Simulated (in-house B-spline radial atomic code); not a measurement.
Radial electron density of Bk IV (Bk3+), [Rn] 5f8. Level of theory: Dirac-Kohn-Sham B3LYP, spherical fractional occupations, Fermi nucleus of rms radius 5.81532 fm; calculated with a radial B-spline atomic code at the basis-set limit.

Caution: exact exchange at fractional occupations of open shells leaves self-interaction of up to several eV.

Columns: r (bohr), 4πr²n(r) (electrons per bohr), bar.

```
0.000257    4.824 #
0.000319    6.616 ##
0.000397    9.027 ##
0.000494    12.22 ###
0.000614    16.38 ####
0.000764    21.82 #####
0.000951    28.82 #######
 0.00118    37.54 #########
 0.00147    48.53 ###########
 0.00183    61.79 ##############
 0.00228    77.35 ##################
 0.00283    94.43 ######################
 0.00353    112.7 ##########################
 0.00439    130.1 ##############################
 0.00546    144.4 #################################
 0.00679    153.4 ###################################
 0.00845    155.1 ####################################
  0.0105    149.8 ###################################
  0.0131    140.8 #################################
  0.0163    135.2 ###############################
  0.0202    139.9 ################################
  0.0252    157.6 ####################################
  0.0313    179.6 ##########################################
   0.039    190.3 ############################################
  0.0485    179.3 #########################################
  0.0603    159.2 #####################################
   0.075      157 ####################################
  0.0933    177.7 #########################################
   0.116    185.5 ###########################################
   0.144      155 ####################################
    0.18    121.1 ############################
   0.224    127.5 #############################
   0.278    137.6 ################################
   0.346    106.5 #########################
    0.43    63.78 ###############
   0.536    47.86 ###########
   0.666    44.39 ##########
   0.829    33.99 ########
    1.03     22.7 #####
    1.28    15.47 ####
     1.6    9.653 ##
    1.99    4.714 #
    2.47    1.642 
    3.07    0.379 
    3.82  0.05388 
    4.76 0.004213 
    5.92 0.0001799
```

On this grid the curve has 4 maxima, near 0.00845, 0.039, 0.116, 0.278 bohr.

The 6p3/2 radial function P(r) = rR(r), positive near the nucleus, with its small component Q(r) (sign convention: Q ≈ (P' + κP/r)/2c):

```tsv
r (bohr)	P	Q
0.000764	0.0009173	-0.0001684
0.00118	0.002026	-0.0003726
0.00183	0.004456	-0.0008216
0.00283	0.009578	-0.001774
0.00439	0.02012	-0.003754
0.00679	0.04025	-0.007606
0.0105	0.07497	-0.01451
0.0163	0.1247	-0.0253
0.0252	0.1676	-0.03765
0.039	0.143	-0.04304
0.0603	-0.01684	-0.02787
0.0933	-0.2178	0.007032
0.144	-0.1108	0.02516
0.224	0.2865	0.0001003
0.346	0.1025	-0.01684
0.536	-0.4691	0.003353
1.03	0.4909	0.003901
1.6	0.9046	-0.004869
2.47	0.4677	-0.003214
3.82	0.08407	-0.000594
5.92	0.003404	-2.401e-05
```

Time and hardware: the run behind this needed 3.8 s of wall time on one thread (processor not recorded).
